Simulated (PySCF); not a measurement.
Species: C₃H₉BFN.
SMILES with atom numbers: `[BH2:1][NH:2][C@H:3]([CH3:4])[CH2:5][F:6]` (hydrogens: H7, H8 on B1; H9 on N2; H10 on C3; H11, H12, H13 on C4; H14, H15 on C5)

Method: core-valence-separated Tamm–Dancoff BHandHLYP/aug-pcX-1 (pcseg-1 on H) in PySCF, non-relativistic, gas phase, PBE0-D3(BJ)/def2-SVP geometry.

Computed carbon K-edge spectrum, Gaussian lines of 0.4 eV full width, highest printed point 100; it ends one width below the last computed root. The energies are unshifted.

```json
{"photon energy (eV)": "284.9", "absorption": "0"}
{"photon energy (eV)": "285.0", "absorption": "1"}
{"photon energy (eV)": "285.1", "absorption": "2"}
{"photon energy (eV)": "285.2", "absorption": "6"}
{"photon energy (eV)": "285.3", "absorption": "10"}
{"photon energy (eV)": "285.4", "absorption": "14"}
{"photon energy (eV)": "285.5", "absorption": "13"}
{"photon energy (eV)": "285.6", "absorption": "10"}
{"photon energy (eV)": "285.7", "absorption": "10"}
{"photon energy (eV)": "285.8", "absorption": "16"}
{"photon energy (eV)": "285.9", "absorption": "26"}
{"photon energy (eV)": "286.0", "absorption": "33"}
{"photon energy (eV)": "286.1", "absorption": "34"}
{"photon energy (eV)": "286.2", "absorption": "30"}
{"photon energy (eV)": "286.3", "absorption": "24"}
{"photon energy (eV)": "286.4", "absorption": "17"}
{"photon energy (eV)": "286.5", "absorption": "16"}
{"photon energy (eV)": "286.6", "absorption": "27"}
{"photon energy (eV)": "286.7", "absorption": "51"}
{"photon energy (eV)": "286.8", "absorption": "81"}
{"photon energy (eV)": "286.9", "absorption": "100"}
{"photon energy (eV)": "287.0", "absorption": "94"}
{"photon energy (eV)": "287.1", "absorption": "69"}
{"photon energy (eV)": "287.2", "absorption": "42"}
{"photon energy (eV)": "287.3", "absorption": "26"}
{"photon energy (eV)": "287.4", "absorption": "22"}
{"photon energy (eV)": "287.5", "absorption": "28"}
{"photon energy (eV)": "287.6", "absorption": "43"}
```

Assign the maxima to core holes.

3 maxima:
- 285.4 eV: C4 (methyl carbon), 285.43 eV, f = 0.012, 99 % of the height at the exact maximum
- 286.1 eV: C4 (methyl carbon), 285.99 eV, f = 0.025, 71 % of the height at the exact maximum; C4 (methyl carbon), 286.26 eV, f = 0.016, 29 % of the height at the exact maximum
- 286.9 eV: C5 (sp3 C–F carbon), 286.92 eV, f = 0.052, 57 % of the height at the exact maximum; C3 (sp3 carbon bound to nitrogen), 286.99 eV, f = 0.029, 30 % of the height at the exact maximum

Further lines of some strength in the range: C4, 286.76 eV, f = 0.016; C4, 287.27 eV, f = 0.007; C4, 287.41 eV, f = 0.004.

Roots within 0.03 eV on the same or equivalent atoms count as one line; shares under 12 % aren't listed.

Vibrational structure and lifetime widths aren't in the curve. The ionisation threshold wasn't computed; near and above it a finite basis only mimics Rydberg series and continuum.

The run took about 40 s of CPU time (one thread, shared machine).

Shape of the structure used: `[BH2:1][NH:2][C@H:3]([CH3:4])[CH2:5][F:6]`: B1–N2–C3–C4 -126°, N2–C3–C5–F6 180°.

One conformer stands for the species.
